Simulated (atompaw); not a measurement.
# PBE PAW (atompaw) dataset for samarium (Sm), scalar-relativistic all-electron reference.

* Element: samarium (Sm)
* Generator: atompaw 4.2.0.5
* Type: PAW
* Functional: PBE
* Relativity: scalar-relativistic
* Frozen core: [Kr] 4d10 4f5
* Valence charge: 11
* Reference configuration: 5s2 5p6 5d1 6s0 6p0 (charge +2)
* Partial waves: 5s (bound): rc 1.70 bohr; 6s (bound, empty): rc 2.55 bohr; 5p (bound): rc 1.95 bohr; 6p (bound, empty): rc 2.55 bohr; 5d (bound): rc 0.70 bohr; 5d channel at -0.15 Ry: rc 2.55 bohr
* Local potential: bessel scheme, radius 1.95 bohr
* Core correction: smooth core density matched at 2.30 bohr
* Augmentation charge: besselshape compensation charge, radius 2.15 bohr; PAW radius 2.55 bohr; waves and projectors: custom polynom vanderbiltortho

All-electron outer shells of the reference configuration (PBE, scalar-relativistic, ld1.x):

```
shell  level (eV)  outermost node (bohr)  outermost maximum (bohr)
   5s      -60.18                   0.68                      1.25
   5p      -39.40                   0.73                      1.42
   4f      -21.43                      –                      0.61
   5d      -15.14                   0.83                      1.94
   6s      -14.62                   1.65                      3.15
   6p      -10.53                   1.93                      3.85
```

Question: Does this generation succeed?

Answer: No. atompaw 4.2.0.5 stopped with "atompaw: The overlap operator has at least one negative eigenvalue!": the overlap operator built from these waves and projectors is not positive definite. The 5d radius of 0.70 bohr lies inside the outermost node of the all-electron wave at 0.83 bohr.

Run time: the atompaw run behind this lasted 6.8 s of wall time on one thread of Intel Xeon Platinum 8375C. Command: `atompaw < Sm.input > Sm.log`. The host was shared with other jobs, which can slow a run.
